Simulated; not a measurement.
Values are calculated unless marked as measured or tabulated.
Xe3+, 51 electrons, occupied as [Kr] 4d10 5s2 5p3.

Level of theory: non-relativistic Kohn-Sham, LDA (Slater exchange, Perdew-Wang correlation), spin-polarised, spherical densities, point nucleus; open shells are filled with parallel spins first (spin-orbit coupling, left out, can overturn this in heavy ions); relativity is left out, which matters for an element this heavy (a radial shooting solver on a logarithmic mesh with Libxc functionals).

Energy parts (eV):
total: -196641.915
kinetic: 196542.861
electron-nucleus: -465088.278
Hartree: 76656.397
exchange-correlation: -4752.895

Orbitals (lengths in bohr, moments of r in powers of bohr; <r^-3> diverges for s and p1/2):
| orbital | occ. | eigenvalue (eV) | <r^-3> | <1/r> | <r^4> |
|---|---|---|---|---|---|
| 1s up | 1 | -32924.23 | - | 53.43 | 2.844e-06 |
| 1s down | 1 | -32924.07 | - | 53.43 | 2.844e-06 |
| 2s up | 1 | -5022.409 | - | 12.28 | 0.0005020 |
| 2s down | 1 | -5022.323 | - | 12.28 | 0.0005020 |
| 2p up | 3 | -4730.548 | 5191 | 12.30 | 0.0003254 |
| 2p down | 3 | -4730.420 | 5191 | 12.30 | 0.0003254 |
| 3s up | 1 | -1051.817 | - | 4.491 | 0.02083 |
| 3s down | 1 | -1051.673 | - | 4.491 | 0.02082 |
| 3p up | 3 | -928.0636 | 981.0 | 4.421 | 0.01981 |
| 3p down | 3 | -927.9082 | 981.0 | 4.421 | 0.01980 |
| 3d up | 5 | -697.0756 | 160.5 | 4.295 | 0.01583 |
| 3d down | 5 | -696.9308 | 160.5 | 4.296 | 0.01582 |
| 4s up | 1 | -215.1640 | - | 1.854 | 0.5820 |
| 4s down | 1 | -214.8489 | - | 1.855 | 0.5791 |
| 4p up | 3 | -171.2120 | 197.5 | 1.755 | 0.7176 |
| 4p down | 3 | -170.8639 | 197.8 | 1.757 | 0.7112 |
| 4d up | 5 | -95.5721 | 25.20 | 1.523 | 1.299 |
| 4d down | 5 | -95.0768 | 25.37 | 1.529 | 1.262 |
| 5s up | 1 | -49.2517 | - | 0.7209 | 19.23 |
| 5s down | 1 | -46.9103 | - | 0.7243 | 19.48 |
| 5p up | 3 | -37.9269 | 28.28 | 0.6406 | 30.53 |
| 5p down | 0 | -35.5730 | 28.19 | 0.6381 | 32.18 |

The highest occupied level is 5p up at -37.927 eV. Spin moment in Bohr magnetons: 3. Summed over all electrons, <r^2> = 37.11 bohr^2, which gives a Langevin (diamagnetic) susceptibility term of -29.4 x 10^-6 cm^3/mol. Virial ratio -V/T = 2.00050. The density falls to 0.001 e/bohr^3 at r = 3.66 bohr. The spin density at the nucleus is -0.9393 e/bohr^3 (1s -0.2114, 2s 0.0325, 3s -0.0149, 4s -0.0938, 5s -0.6517).

The calculation behind this needed 0.19 s of wall time on one thread (processor not recorded).
